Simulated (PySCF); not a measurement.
Species: diethylzinc, C₄H₁₀Zn (singlet state).
Cartesian coordinates in Å at the PBE0-D3(BJ)/def2-SVP level; atoms count from 1:
```xyz
15
C4H10Zn angstrom
C     -2.938   -0.297   -0.069
C     -1.829    0.677   -0.463
Zn    -0.001   -0.026   -0.363
C      1.829   -0.721   -0.250
C      2.934    0.332   -0.181
H     -2.826   -0.658    0.967
H     -2.954   -1.190   -0.715
H     -3.941    0.159   -0.137
H     -1.878    1.581    0.171
H     -1.995    1.041   -1.494
H      1.995   -1.386   -1.117
H      1.884   -1.384    0.633
H      3.939   -0.119   -0.101
H      2.949    0.976   -1.076
H      2.818    1.001    0.687
```

The closed-shell ground state was solved at several levels (PySCF, density fitting, gas phase, non-relativistic).

| level | basis functions | HOMO (eV) | LUMO (eV) | gap (eV) | dipole (D) |
| --- | --- | --- | --- | --- | --- |
| KT2/pcSseg-2 | 357 | -5.51 | -0.74 | 4.77 | 0.04 |
| CAM-B3LYP/def2-SVPD | 194 | -7.83 | 0.59 | 8.42 | 0.05 |
| PBE0/pcSseg-1 | 163 | -6.54 | 0.49 | 7.03 | 0.05 |

What might B3LYP/pcJ-1 (pcSseg-1 on Zn) (253 basis functions) give for the same quantities?

HOMO -6.33 eV, LUMO 0.22 eV, gap 6.55 eV, dipole 0.05 D.

Over all these levels, which gives the widest orbital gap and which the narrowest?

CAM-B3LYP/def2-SVPD (range-separated hybrid) has the widest, 8.42 eV, and KT2/pcSseg-2 (GGA) the narrowest, 4.77 eV. Functional and basis both differ between the two, so the spread mixes both effects.

How far do the dipole and the HOMO energy spread over the levels?

The dipole runs from 0.04 to 0.05 D (mean 0.05 D) and the HOMO from -7.83 to -5.51 eV.

Timing: 4 timed runs behind this (inputs of 15 atoms) took 18 to 74 s of wall time each, on one thread of Arm Neoverse V1. Of these: PBE0/pcSseg-1 NMR shielding, 18 s; TDDFT CAM-B3LYP/def2-SVPD, 70 s; KT2/pcSseg-2 NMR shielding, 74 s. The times give a sense of scale, and aren't a controlled comparison. The hosts were shared with other jobs, which can slow a run.
